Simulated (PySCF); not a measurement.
Input for PySCF:
```python
from pyscf import gto, scf, cc

mol = gto.M(
    atom='''
O     1.389920   -0.281761   -0.581483
S    -0.134456    0.024009    0.020263
O     0.121200   -0.014390    1.458586
O    -0.970632   -1.053488   -0.469618
O    -0.493940    1.335434   -0.483789
H     1.778901   -0.270498    0.286219
''',
    basis='sto-3g',
    charge=-1,
    spin=0,
    verbose=4,
)

mf = scf.RHF(mol)
mf.kernel()

mycc = cc.CCSD(mf)
mycc.diis_space = 10
mycc.kernel()
print('E(CCSD) = %.10f' % mycc.e_tot)
mf.analyze()
```

**Question.** What does this run give for the coupled-cluster correlation energy (without the perturbative part), total energy, nuclear repulsion energy, SCF-reference HOMO-LUMO gap, number of basis functions, MP2 correlation energy?

**Answer.** 
```yaml
coupled-cluster correlation energy (without the perturbative part): -0.1964 Eh
total_energy: -688.7281 Eh
nuclear_repulsion_energy: 277.0386 Eh
SCF-reference HOMO-LUMO gap: 18.28 eV
number_of_basis_functions: 30
MP2 correlation energy: -0.1669 Eh
```
